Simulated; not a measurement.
Species: the nobelium ion No2+. Configuration: [Xe] 4f14 5d10 5f14 6s1 6p6 6d1 (not the ground configuration).

Method: Dirac Kohn-Sham, AM05, spin-unpolarised, spherical densities, finite nucleus; open shells fill j = l - 1/2 first; Fermi nuclear charge, rms radius 5.9 fm (estimated from 0.836 A^(1/3) + 0.57 fm); computed with a radial shooting solver on a logarithmic mesh with Libxc functionals.

Energy parts (eV):
total: -999742.34
kinetic: 1305204.10
electron-nucleus: -2655378.44
Hartree: 365829.26
exchange-correlation: -15397.25

Orbitals (lengths in bohr, moments of r in powers of bohr; r(90%) holds 90 % of the orbital's charge):
| orbital | occ. | eigenvalue (eV) | r(90%) | <r^4> |
|---|---|---|---|---|
| 1s1/2 | 2 | -149388.6 | 0.0218 | 1.111e-07 |
| 2s1/2 | 2 | -29077.82 | 0.0765 | 0.00001420 |
| 2p1/2 | 2 | -28196.91 | 0.0654 | 7.791e-06 |
| 2p3/2 | 4 | -21718.36 | 0.0810 | 0.00001799 |
| 3s1/2 | 2 | -7582.847 | 0.186 | 0.0005051 |
| 3p1/2 | 2 | -7167.098 | 0.178 | 0.0004177 |
| 3p3/2 | 4 | -5634.736 | 0.207 | 0.0007655 |
| 3d3/2 | 4 | -4979.561 | 0.184 | 0.0004710 |
| 3d5/2 | 6 | -4689.615 | 0.191 | 0.0005553 |
| 4s1/2 | 2 | -2052.358 | 0.387 | 0.009766 |
| 4p1/2 | 2 | -1856.636 | 0.387 | 0.009643 |
| 4p3/2 | 4 | -1436.750 | 0.442 | 0.01645 |
| 4d3/2 | 4 | -1127.869 | 0.442 | 0.01625 |
| 4d5/2 | 6 | -1054.194 | 0.458 | 0.01866 |
| 4f5/2 | 6 | -646.7222 | 0.448 | 0.01691 |
| 4f7/2 | 8 | -626.0087 | 0.455 | 0.01805 |
| 5s1/2 | 2 | -488.6232 | 0.770 | 0.1557 |
| 5p1/2 | 2 | -406.3575 | 0.797 | 0.1776 |
| 5p3/2 | 4 | -295.2777 | 0.915 | 0.3089 |
| 5d3/2 | 4 | -174.9789 | 1.02 | 0.4666 |
| 5d5/2 | 6 | -158.6876 | 1.06 | 0.5482 |
| 6s1/2 | 1 | -82.3706 | 1.71 | 3.753 |
| 6p1/2 | 2 | -57.4375 | 1.92 | 5.913 |
| 6p3/2 | 4 | -40.1096 | 2.32 | 12.69 |
| 5f5/2 | 6 | -26.1403 | 1.61 | 3.246 |
| 5f7/2 | 8 | -23.7293 | 1.67 | 3.869 |
| 7s1/2 | 0 | -17.0299 | 4.39 | 160.2 |
| 6d3/2 | 1 | -15.0543 | 3.66 | 76.49 |
| 6d5/2 | 0 | -14.0551 | 3.88 | 95.81 |
| 7p1/2 | 0 | -12.2662 | 5.29 | 335.1 |
| 7p3/2 | 0 | -10.2870 | 6.14 | 608.0 |

The highest occupied level is 6d3/2 at -15.054 eV. The configuration is held as typed, so some empty levels lie below it. Summed over all electrons, <r^2> = 54.69 bohr^2, which gives a Langevin (diamagnetic) susceptibility term of -43.3 x 10^-6 cm^3/mol. The electron density at the nucleus is 1.444e+07 e/bohr^3.

The run behind this took 0.22 s (wall time) on one thread (processor not recorded).
